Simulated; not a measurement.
All-electron atom: Fr LXXIV in [Ne] 3s2 3p2.

Calculated with a radial shooting solver on a logarithmic mesh with Libxc functionals: Dirac Kohn-Sham, relativistic LDA (MacDonald-Vosko exchange, VWN5 correlation), spin-unpolarised, spherical densities, finite nucleus; open shells fill j = l - 1/2 first; Fermi nuclear charge, rms radius 5.6951 fm.

Energy parts (hartree):
part                       energy
total                 -17410.1320
kinetic                21684.3907
electron-nucleus      -40347.1438
Hartree                 1388.5915
exchange-correlation    -135.9704

Orbitals (lengths in bohr, moments of r in powers of bohr):
| orbital | occ. | eigenvalue (hartree) | <1/r> | small-component weight |
|---|---|---|---|---|
| 1s1/2 | 2 | -3933.347 | 110.7 | 1.11e-01 |
| 2s1/2 | 2 | -910.0330 | 28.01 | 2.64e-02 |
| 2p1/2 | 2 | -888.7548 | 27.90 | 2.64e-02 |
| 2p3/2 | 4 | -780.8614 | 21.56 | 2.30e-02 |
| 3s1/2 | 2 | -368.7004 | 11.14 | 1.05e-02 |
| 3p1/2 | 2 | -360.9748 | 11.05 | 1.04e-02 |
| 3p3/2 | 0 | -331.6163 | 9.303 | 9.47e-03 |

The highest occupied level is 3p1/2 at -9822.6 eV. For comparison, the ionisation energy in NIST's Atomic Spectra Database is 9890 eV (theoretical). In exact Kohn-Sham theory the highest level is minus the ionisation energy, but local and semilocal functionals leave it too shallow, through self-interaction and a potential that decays too fast; potentials with the right tail come closer. Summed over all electrons, <r^2> = 0.1286 bohr^2, which gives a Langevin (diamagnetic) susceptibility term of -0.102 x 10^-6 cm^3/mol. The density falls to 0.001 e/bohr^3 at r = 0.45 bohr.

Beside tabulated values, note that spin-unpolarised runs miss the spin-polarisation part of the exchange energy of open shells.

Time and hardware: the run behind this took 0.05 s of wall time on one thread (processor not recorded).
